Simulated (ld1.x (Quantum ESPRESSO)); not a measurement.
**arsenic: ultrasoft pseudisation with LDA (PZ), scalar-relativistic reference atom.**

* Element: As (Z = 33)
* Generator: ld1.x (Quantum ESPRESSO) 7.5
* Type: ultrasoft
* Functional: LDA (PZ)
* Relativity: scalar-relativistic
* Frozen core: [Ne]
* Valence charge: 23
* Reference configuration: 3s2 3p6 3d10 4s2 4p3
* Partial waves: 3s (bound): rcut 0.95, rcutus 1.05 bohr; 4s (bound): rcut 0.95, rcutus 1.05 bohr; 3p (bound): rcut 0.95, rcutus 1.10 bohr; 4p (bound): rcut 0.95, rcutus 1.10 bohr; 3d (bound): rcut 0.95, rcutus 1.00 bohr; 3d channel at 0.45 Ry: rcut 0.95, rcutus 1.00 bohr
* Local potential: all-electron potential smoothed inside 0.75 bohr (lloc = -1)
* Core correction: a·sin(br)/r model core inside 1.00 bohr
* Augmentation charge: PSQ, inside the norm-conserving radii

All-electron outer shells of the reference configuration (LDA (PZ), scalar-relativistic, ld1.x):

```
shell  level (eV)  outermost node (bohr)  outermost maximum (bohr)
   2s    -1484.34                   0.06                      0.17
   2p    -1302.98                      –                      0.14
   3s     -189.50                   0.25                      0.52
   3p     -133.41                   0.22                      0.52
   3d      -40.89                      –                      0.47
   4s      -14.70                   0.73                      1.61
   4p       -5.35                   0.78                      1.97
```

(1) Is the overlap operator S = 1 + Σ q|β⟩⟨β| positive definite (Bessel basis up to 400 Ry)?

Results:

(1) No: its lowest eigenvalue is -0.956, in the p channel, so the generalised eigenproblem breaks down once the basis is large enough.

Its largest configuration-test error is -3.8 meV (3s2 3p6 3d10 4s2 4p2). Test run stopped at test 2 of 9 (negative rho).

The ghost test of this file was not conclusive. Its overlap operator is not positive definite in a basis up to 400 Ry (lowest eigenvalue p -0.96), so the file is unfit for use: the generalised eigenproblem breaks down once the basis is large enough, and its test numbers describe a broken file.

The calculation behind this took 0.95 s on one thread (processor not recorded).
